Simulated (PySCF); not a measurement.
C2H10BNO, neutral, multiplicity 1. Atoms are numbered in the order given.

```xyz
15

B     -0.5138    -0.4598    -1.0066
H      0.4206    -1.1991    -1.3366
H     -1.5751    -1.0535    -0.8056
O     -0.6682     0.7513    -1.7530
H      0.0330     0.8457    -2.3989
C      1.1057     0.8356     0.5712
N     -0.1008     0.0098     0.5537
C     -0.0317    -1.1324     1.4619
H      1.3054     1.2483     1.5725
H      1.9564     0.2159     0.2547
H      0.9687     1.6457    -0.1556
H     -0.8933     0.5982     0.8193
H      0.1640    -0.8163     2.4984
H      0.7743    -1.7984     1.1256
H     -0.9779    -1.6856     1.4085
```
Charge 0, spin multiplicity 1.

The structure is a stationary point at PBE0-D3(BJ)/def2-SVP. The structure was generated by enumeration; whether it is a known compound was not checked.

Computed with TDA-PBE/def2-SVPD (PySCF 2.14.0).

Vertical excitations. Isolated molecule, no solvent.

Problem. Estimate the UV-visible absorptions. (An estimate is asked for; the answer gives what the named calculation found.)

Solution. 
```json
[
 {"state": "S1", "energy (eV)": "5.15", "λ (nm)": "241", "f": "0.003", "main pairs": "HOMO→LUMO 100 %"},
 {"state": "S2", "energy (eV)": "5.86", "λ (nm)": "212", "f": "0.007", "main pairs": "HOMO−1→LUMO 94 %"},
 {"state": "S3", "energy (eV)": "5.89", "λ (nm)": "210", "f": "0.006", "main pairs": "HOMO→LUMO+1 96 %"},
 {"state": "S4", "energy (eV)": "6.10", "λ (nm)": "203", "f": "0.006", "main pairs": "HOMO→LUMO+2 98 %"},
 {"state": "S5", "energy (eV)": "6.40", "λ (nm)": "194", "f": "0.010", "main pairs": "HOMO→LUMO+3 99 %"},
 {"state": "S6", "energy (eV)": "6.56", "λ (nm)": "189", "f": "0.008", "main pairs": "HOMO−1→LUMO+1 98 %"},
 {"state": "S7", "energy (eV)": "6.76", "λ (nm)": "183", "f": "0.021", "main pairs": "HOMO−1→LUMO+2 98 %"},
 {"state": "S8", "energy (eV)": "6.88", "λ (nm)": "180", "f": "0.009", "main pairs": "HOMO→LUMO+4 97 %"},
 {"state": "S9", "energy (eV)": "7.05", "λ (nm)": "176", "f": "0.011", "main pairs": "HOMO−1→LUMO+3 97 %"},
 {"state": "S10", "energy (eV)": "7.10", "λ (nm)": "175", "f": "0.033", "main pairs": "HOMO→LUMO+5 97 %"},
 {"state": "T1", "energy (eV)": "5.07", "λ (nm)": "244", "f": "0", "main pairs": "HOMO→LUMO 100 %"},
 {"state": "T2", "energy (eV)": "5.71", "λ (nm)": "217", "f": "0", "main pairs": "HOMO−1→LUMO 100 %"},
 {"state": "T3", "energy (eV)": "5.75", "λ (nm)": "216", "f": "0", "main pairs": "HOMO→LUMO+1 99 %"},
 {"state": "T4", "energy (eV)": "6.05", "λ (nm)": "205", "f": "0", "main pairs": "HOMO→LUMO+2 100 %"}
]
```
Triplets are in the Tamm–Dancoff approximation.
